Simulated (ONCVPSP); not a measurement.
# Building the ONCV potential for gallium (LDA (Perdew-Zunger), scalar-relativistic).

ONCVPSP 4.0.1 input, shortened (lines: element, Z, core and valence counts, functional; n l f; lmax; l rc ep ncon nbas qcut; lloc lpopt rc5 dvloc0; l nproj debl; icmod fcfact rcfact), LDA (Perdew-Zunger), scalar-relativistic:

```
  Ga 31.00    6    1        3      upf
    1    0    2.00
    2    0    2.00
    2    1    6.00
    3    0    2.00
    3    1    6.00
    3    2   10.00
    4    0    2.00
    2
    0    1.35    0.00    4    7    3.80
    1    1.15    0.02    3    7    6.50
    2    1.40    0.32    4    8    8.00
    4    5    0.95    3.00
    0    1    2.30
    1    3    3.00
    2    2    2.90
    0    0.00    0.00
```

All-electron outer shells of the reference configuration (LDA (Perdew-Zunger), scalar-relativistic, ld1.x):

```csv
shell,level (eV),outermost node (bohr),outermost maximum (bohr)
3d,-27.75,–,0.53
4s,-16.66,0.81,1.85
```

Task: Does the generator finish with these settings?

Result: No. ONCVPSP 4.0.1 stopped with "optimize: ERROR ps0norm > uunorm, code will stop": the continuity conditions at rc already need more norm inside rc than the all-electron wave has, so norm conservation cannot be met. It happened in the s channel.

Run time: the ONCVPSP run behind this lasted 0.19 s of wall time on one thread (processor not recorded).
